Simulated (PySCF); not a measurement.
# ¹⁹F chemical shifts

[PySCF: NMR shieldings at PBE0/pcSseg-1/GIAO; PBE0-D3(BJ)/def2-SVP structure; rapidly exchanging positions averaged; in vacuum; relativity neglected; one computed conformer]

Shieldings were converted by a linear fit to measured shifts: ¹⁹F (scatter 6.9 ppm rms, 7.7 ppm with the 5 outliers that the fit left out vs CFCl3, solution or neat liquid, with a term for F on sp3 carbon). A few per cent of atoms miss by over 2 rms, more outside the fitted compound classes.

Question: Give the ¹⁹F shifts of `CC[C@@]1(O[C@@H](C)F)CCO1`, `CCO[C@@H]1C[C@@H]1[C@H](F)OC`, `CCC[C@@H]1OCCO[C@H]1F`, `[H]/N=[CH]\[GeH2][C](F)(F)F`.

Answer: 
```json
{"compound": "CC[C@@]1(O[C@@H](C)F)CCO1", "environment": "fluorine on an sp3 carbon", "δ (ppm)": "-124.2"}
{"compound": "CCO[C@@H]1C[C@@H]1[C@H](F)OC", "environment": "fluorine on an sp3 carbon", "δ (ppm)": "-122.6"}
{"compound": "CCC[C@@H]1OCCO[C@H]1F", "environment": "fluorine on an sp3 carbon", "δ (ppm)": "-149.1"}
{"compound": "[H]/N=[CH]\\[GeH2][C](F)(F)F", "environment": "fluorine of a CF3 group (×3)", "δ (ppm)": "-49.3"}
```

Question: Order these by ¹⁹F shift, lowest first.
A. C[C@H](F)C(=O)OC(C)(C)C
B. CCO[C@@H]1C[C@H]1[C@@H](F)OC
C. COC(OC)/C(C)=C(/C)F
D. CC[C@@]1(O[C@H](C)F)CCO1
E. FC(F)(F)[SiH3]
F. CCO/C(OC)=C(\C)CF

Answer: F (-217.3 ppm, fluorine on an sp3 carbon), A (-190.6 ppm, fluorine on an sp3 carbon), B (-149.7 ppm, fluorine on an sp3 carbon), D (-124.2 ppm, fluorine on an sp3 carbon), C (-94.4 ppm, vinylic fluorine), E (-52.7 ppm, fluorine of a CF3 group).

Relativistic effects, spin–orbit coupling among them, are left out; they matter for the fourth-row atoms present and their neighbours.

Run times: 10 timed runs behind this (PBE0/pcSseg-1 NMR shielding; inputs of 8 to 23 atoms) took 13 to 99 s of wall time each (median 50 s), on one thread of various Arm Neoverse processors (where recorded). Some hosts were shared, so the times are rough.
